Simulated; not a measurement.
**Molecular dynamics of Cl$_{2}$F$_{2}$Ge**

Input file:

```yaml
crystal:
  periodic: [false, false, false]
  atoms:
    - { symbol: Ge, position_ang: [0.029191, -0.048282, -0.039383] }
    - { symbol: F, position_ang: [0.00342, -0.007128, 1.67914] }
    - { symbol: Cl, position_ang: [2.039901, 0.007642, -0.715716] }
    - { symbol: F, position_ang: [-0.790261, 1.368096, -0.566713] }
    - { symbol: Cl, position_ang: [-1.025651, -1.760928, -0.715328] }
basis:
  gaussian: { orbitals: def2-SVP }
hamiltonian:
  xc: b3lyp
  dispersion: d4
md:
  timestep: 2.0
  n_steps: 250
  ensemble: nve
  temperature: 1000.0
  initial_velocities: maxwell_boltzmann
  seed: 634448
```

Launched with:

```bash
$ dft run input.yaml --threads 2 --pin off --max-ram 3072MiB --backend cpu --events-out ev --progress --plain --runs-dir out
```

It starts from a relaxed structure.

Output, in part (one step line in 9, the closing report, with atoms numbered from 0):

```
md step     0: t =     0.00 fs  T =  1000.0 K  F+E_penalty+E_count = -86984.22838028 eV  E_kin = 0.387780 eV  conserved = -86983.84060029 eV  (27 SCF iters)
md step     9: t =    18.00 fs  T =   451.2 K  F+E_penalty+E_count = -86984.01452345 eV  E_kin = 0.174985 eV  conserved = -86983.83953887 eV  (31 SCF iters)
md step    18: t =    36.00 fs  T =   277.9 K  F+E_penalty+E_count = -86983.94659116 eV  E_kin = 0.107751 eV  conserved = -86983.83884034 eV  (31 SCF iters)
md step    27: t =    54.00 fs  T =   326.6 K  F+E_penalty+E_count = -86983.96499927 eV  E_kin = 0.126660 eV  conserved = -86983.83833913 eV  (31 SCF iters)
md step    36: t =    72.00 fs  T =   773.1 K  F+E_penalty+E_count = -86984.13928007 eV  E_kin = 0.299779 eV  conserved = -86983.83950102 eV  (31 SCF iters)
md step    45: t =    90.00 fs  T =   582.7 K  F+E_penalty+E_count = -86984.06566324 eV  E_kin = 0.225955 eV  conserved = -86983.83970793 eV  (31 SCF iters)
md step    54: t =   108.00 fs  T =   299.7 K  F+E_penalty+E_count = -86983.95549990 eV  E_kin = 0.116223 eV  conserved = -86983.83927724 eV  (31 SCF iters)
md step    63: t =   126.00 fs  T =   541.5 K  F+E_penalty+E_count = -86984.04911876 eV  E_kin = 0.209999 eV  conserved = -86983.83911936 eV  (31 SCF iters)
md step    72: t =   144.00 fs  T =   448.7 K  F+E_penalty+E_count = -86984.01242149 eV  E_kin = 0.173996 eV  conserved = -86983.83842518 eV  (31 SCF iters)
md step    81: t =   162.00 fs  T =   587.1 K  F+E_penalty+E_count = -86984.06710035 eV  E_kin = 0.227683 eV  conserved = -86983.83941757 eV  (31 SCF iters)
md step    90: t =   180.00 fs  T =   348.0 K  F+E_penalty+E_count = -86983.97419731 eV  E_kin = 0.134930 eV  conserved = -86983.83926742 eV  (32 SCF iters)
md step    99: t =   198.00 fs  T =   698.4 K  F+E_penalty+E_count = -86984.11049900 eV  E_kin = 0.270816 eV  conserved = -86983.83968272 eV  (31 SCF iters)
md step   108: t =   216.00 fs  T =   386.9 K  F+E_penalty+E_count = -86983.98860696 eV  E_kin = 0.150013 eV  conserved = -86983.83859387 eV  (31 SCF iters)
md step   117: t =   234.00 fs  T =   430.3 K  F+E_penalty+E_count = -86984.00602033 eV  E_kin = 0.166876 eV  conserved = -86983.83914402 eV  (31 SCF iters)
md step   126: t =   252.00 fs  T =   432.3 K  F+E_penalty+E_count = -86984.00693946 eV  E_kin = 0.167654 eV  conserved = -86983.83928537 eV  (27 SCF iters)
md step   135: t =   270.00 fs  T =   697.4 K  F+E_penalty+E_count = -86984.11006010 eV  E_kin = 0.270440 eV  conserved = -86983.83961966 eV  (31 SCF iters)
md step   144: t =   288.00 fs  T =   646.1 K  F+E_penalty+E_count = -86984.09010666 eV  E_kin = 0.250548 eV  conserved = -86983.83955863 eV  (28 SCF iters)
md step   153: t =   306.00 fs  T =   169.6 K  F+E_penalty+E_count = -86983.90438711 eV  E_kin = 0.065776 eV  conserved = -86983.83861136 eV  (31 SCF iters)
md step   162: t =   324.00 fs  T =   494.5 K  F+E_penalty+E_count = -86984.03124176 eV  E_kin = 0.191771 eV  conserved = -86983.83947050 eV  (31 SCF iters)
md step   171: t =   342.00 fs  T =   634.3 K  F+E_penalty+E_count = -86984.08557910 eV  E_kin = 0.245968 eV  conserved = -86983.83961073 eV  (31 SCF iters)
md step   180: t =   360.00 fs  T =   724.4 K  F+E_penalty+E_count = -86984.12036974 eV  E_kin = 0.280905 eV  conserved = -86983.83946479 eV  (30 SCF iters)
md step   189: t =   378.00 fs  T =   142.8 K  F+E_penalty+E_count = -86983.89361916 eV  E_kin = 0.055391 eV  conserved = -86983.83822824 eV  (31 SCF iters)
md step   198: t =   396.00 fs  T =   460.3 K  F+E_penalty+E_count = -86984.01771614 eV  E_kin = 0.178504 eV  conserved = -86983.83921200 eV  (31 SCF iters)
md step   207: t =   414.00 fs  T =   607.3 K  F+E_penalty+E_count = -86984.07498010 eV  E_kin = 0.235484 eV  conserved = -86983.83949605 eV  (31 SCF iters)
md step   216: t =   432.00 fs  T =   651.7 K  F+E_penalty+E_count = -86984.09232617 eV  E_kin = 0.252720 eV  conserved = -86983.83960641 eV  (31 SCF iters)
md step   225: t =   450.00 fs  T =   381.0 K  F+E_penalty+E_count = -86983.98665725 eV  E_kin = 0.147760 eV  conserved = -86983.83889709 eV  (31 SCF iters)
md step   234: t =   468.00 fs  T =   345.2 K  F+E_penalty+E_count = -86983.97236640 eV  E_kin = 0.133863 eV  conserved = -86983.83850371 eV  (30 SCF iters)
md step   243: t =   486.00 fs  T =   573.0 K  F+E_penalty+E_count = -86984.06132568 eV  E_kin = 0.222185 eV  conserved = -86983.83914104 eV  (31 SCF iters)
md step   250: t =   500.00 fs  T =   458.8 K  F+E_penalty+E_count = -86984.01716077 eV  E_kin = 0.177912 eV  conserved = -86983.83924857 eV  (28 SCF iters)
Total energy: -86984.01737046 eV, -3196.6036784798 hartree
Atom 0 at     0.043897    -0.083514     0.012843 Å, force    -0.443549     0.522755    -1.460417 eV/Å
Atom 1 at    -0.037706     0.126030     1.717128 Å, force     0.114925    -0.402416    -0.074996 eV/Å
Atom 2 at     2.086646     0.059243    -0.763076 Å, force    -0.947934    -0.261553     0.517795 eV/Å
Atom 3 at    -0.767463     1.370009    -0.555539 Å, force     0.424205    -0.942709     0.273955 eV/Å
Atom 4 at    -1.092703    -1.812734    -0.801316 Å, force     0.852353     1.083922     0.743663 eV/Å
Dipole moment:     0.135187    -0.261622    -0.055411 e Å
```

The run went to its last step. The conserved energy stayed within 0.48 meV per atom of its start (net change 0.27 meV per atom), so the integration is sound. Over the second half the temperature averaged 0.50 of the 1000 K drawn at the start: a run that starts near a minimum puts about half its kinetic energy into the potential. A run of 0.5 ps of so small a system gives no equilibrium averages.

The same pairs are bonded in the first frame and the last. Pairs count as bonded within 1.25 times the sum of covalent radii (0.12 Å more for H–H).

Last frame:

```xyz
5
Properties=species:S:1:pos:R:3
Ge 0.044 -0.084 0.013
F -0.038 0.126 1.717
Cl 2.087 0.059 -0.763
F -0.767 1.370 -0.555
Cl -1.093 -1.813 -0.801
```

The run took 12 min on 2 threads of Arm Neoverse V1, on a shared host, peak memory 0.22 GiB.
